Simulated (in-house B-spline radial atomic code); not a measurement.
Successive ionisation energies of francium; each step leads to the configuration of the next row (after the last: [Xe] 4f14 5d10 6s2 6p1). Dirac energy differences include first-order Breit, QED and recoil terms. NIST's values go from ground level to ground level; the uncertainty of those that are theory runs from under 0.1 % in few-electron ions to several per cent in heavy many-electron ones. Computed with a B-spline radial code for spherical atoms: Dirac-Hartree-Fock, average of the configuration, finite nuclei.

| ion | configuration | ionisation energy (eV) | tabulated value (eV) | tabulated kind | computed minus tabulated (eV) | highest orbital | largest mean radius (bohr) |
| --- | --- | --- | --- | --- | --- | --- | --- |
| Fr | [Rn] 7s1 | 3.58 | 4.072741 | measured | -0.49 | 7s1/2 | 5.9221 |
| Fr+ | [Xe] 4f14 5d10 6s2 6p6 | ? | ? | semi-empirical | ? | ? | ? |
| Fr2+ | [Xe] 4f14 5d10 6s2 6p5 | 31.18 | 33.5 | semi-empirical | -2.32 | 6p3/2 | 2.2222 |
| Fr3+ | [Xe] 4f14 5d10 6s2 6p4 | ? | ? | tabulated theory | ? | ? | ? |
| Fr4+ | [Xe] 4f14 5d10 6s2 6p3 | 52.22 | 50 | tabulated theory | 2.22 | 6p3/2 | 2.0751 |
| Fr5+ | [Xe] 4f14 5d10 6s2 6p2 | 63.46 | 67 | tabulated theory | -3.54 | 6p3/2 | 2.0159 |

Q: Fill in the row of Fr+.

A: ionisation energy (eV): 21.50; tabulated value (eV): 22.4; computed minus tabulated (eV): -0.90; highest orbital: 6p3/2; largest mean radius (bohr): 2.3198.

Q: Fill in the row of Fr3+.

A: ionisation energy (eV): 41.45; tabulated value (eV): 39.1; computed minus tabulated (eV): 2.35; highest orbital: 6p3/2; largest mean radius (bohr): 2.1428.

Q: Where is the largest jump?

A: From Fr to Fr+, by a factor of 6.00 (3.5819 to 21.497 eV); the highest orbital goes from 7s1/2 to 6p3/2.

Where a p, d or f electron is removed, the computed value is a mean over both j, so it misses the tabulated one by a part of the spin-orbit splitting; averaging over terms and missing correlation add to the gap, relatively most at low charge.

Time and hardware: 7 timed runs behind this took 1.6 to 2.1 s of wall time each (median 1.8 s), on one thread (processor not recorded).
